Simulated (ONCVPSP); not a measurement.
Varying the ONCV potential for Cm (Z = 96)

Base potential:

ONCVPSP 4.0.1 input, shortened (lines: element, Z, core and valence counts, functional; n l f; lmax; l rc ep ncon nbas qcut; lloc lpopt rc5 dvloc0; l nproj debl; icmod fcfact rcfact), PBE, non-relativistic:

```
  Cm 96.00   13    5        4      upf
    1    0    2.00
    2    0    2.00
    2    1    6.00
    3    0    2.00
    3    1    6.00
    3    2   10.00
    4    0    2.00
    4    1    6.00
    4    2   10.00
    4    3   14.00
    5    0    2.00
    5    1    6.00
    5    2   10.00
    5    3    7.00
    6    0    2.00
    6    1    6.00
    6    2    1.00
    7    0    1.00
    3
    0    2.70    0.00    4    8    5.40
    1    2.60    0.00    4    8    4.90
    2    3.00    0.00    4    9    5.60
    3    1.10    0.00    5    8    9.70
    4    5    0.90    2.00
    0    2    0.30
    1    1    1.70
    2    2    1.80
    3    2    2.60
    4    0.40    0.00
```

Cutoffs, loose and tight: the cutoffs (Ha) at which the residual kinetic energy of the hardest occupied pseudo-wave falls to 1 and 0.1 mHa per electron. They do not see the model core or the augmentation charge, which bear on the density cutoff. Test errors are all-electron minus pseudo excitation energies from the reference, over the configurations 5f7 6s2 6p6 6d1 7s2; 5f7 6s2 6p6 6d1 7s0; 5f7 6s2 6p6 6d0 7s0; 5f7 6s2 6p6 6d0 7s2. A dash means not determined; rows that change the core or the reference have their own tests.

A true bound ghost makes a file unfit for plane-wave use even where its test errors are small: the radial tests pick states by their node count and pass the ghost by.

| change | outcome | cutoff, loose | cutoff, tight | bound ghosts | GHOST(+) flags above zero | largest test error (meV) |
| --- | --- | --- | --- | --- | --- | --- |
| base | generated | 191 Ha | 217 Ha | s, p, d | s, f | -10 |
| f: qcut 6.7 | generated | 209 Ha | 230 Ha | s, p, d | s, f | -10 |
| scalar-relativistic | generated | 185 Ha | 214 Ha | s, p, d | s, f | -14 |
| p: rc 3 | generated | 191 Ha | 217 Ha | s, p, d | s, f | -8.8 |
| local potential polynomial inside 0.90 bohr (lpopt 5, dvloc0 1.5 Ha) | generated | 191 Ha | 217 Ha | s, p, d | s | -10 |
| local potential polynomial inside 0.80 bohr (lpopt 5, dvloc0 0 Ha) | generated | 191 Ha | 217 Ha | s, p, d, f | none | -11 |

Run times: 6 timed runs behind this needed 15 to 17 s of wall time each (median 15 s), on one thread (processor not recorded).
